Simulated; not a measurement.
Relaxation of trans-Mn(NH3)2(malonaldehydate)2 (C6H12MnN2O4) (charge 0, sextet) with UKS PBE-D4/def2-SVP.

Positions (Å) and forces (eV/Å) at step 12 of 12:

```xyz
25
step=12 energy=-48867.0750 eV
C     2.821    0.996   -0.077    0.007    0.009   -0.019
C     2.380    2.316   -0.344    0.006    0.004    0.006
C     1.072    2.790   -0.074    0.010    0.005   -0.016
C    -2.906   -1.092   -0.090    0.005    0.005    0.006
C    -2.499   -2.446   -0.145    0.001    0.005    0.001
C    -1.157   -2.887   -0.078    0.009    0.007    0.001
Mn   -0.040   -0.048    0.199    0.000    0.001   -0.001
N    -0.048   -0.039    2.471   -0.004   -0.006    0.008
N     0.185    0.194   -2.062    0.009    0.009    0.003
O     2.127    0.023    0.343   -0.012   -0.020    0.009
O     0.083    2.120    0.346   -0.022   -0.013    0.009
O    -2.175   -0.064    0.031   -0.012   -0.016   -0.004
O    -0.111   -2.180    0.044   -0.014   -0.015   -0.002
H    -0.707   -0.653    2.967    0.003    0.002   -0.002
H    -0.233    0.926    2.775    0.000   -0.001   -0.004
H     0.901   -0.277    2.792   -0.003    0.001   -0.004
H     0.913    0.888   -2.287   -0.005   -0.004   -0.004
H    -0.690    0.518   -2.495    0.003   -0.003    0.001
H     0.447   -0.686   -2.525   -0.002    0.003    0.003
H     3.912    0.798   -0.265    0.000    0.006    0.005
H     3.125    3.042   -0.704    0.007    0.006   -0.001
H     0.903    3.886   -0.259    0.005    0.002    0.003
H    -4.013   -0.914   -0.164    0.005    0.000   -0.001
H    -3.283   -3.211   -0.254    0.006    0.006    0.003
H    -1.006   -3.998   -0.144    0.001    0.006    0.001
```

Run time: the PBE-D4/def2-SVP relaxation behind this (25 atoms in its input) took 36 s on one NVIDIA H100 GPU, with 2 threads of AMD EPYC 7R13. Command: `dft run in.yaml --threads 2 --pin off --events-out ev --progress --plain --max-ram 32768MiB --backend cuda --devices 0, --max-vram 18GiB`. The host and GPU were shared with other jobs. The program was a development build.
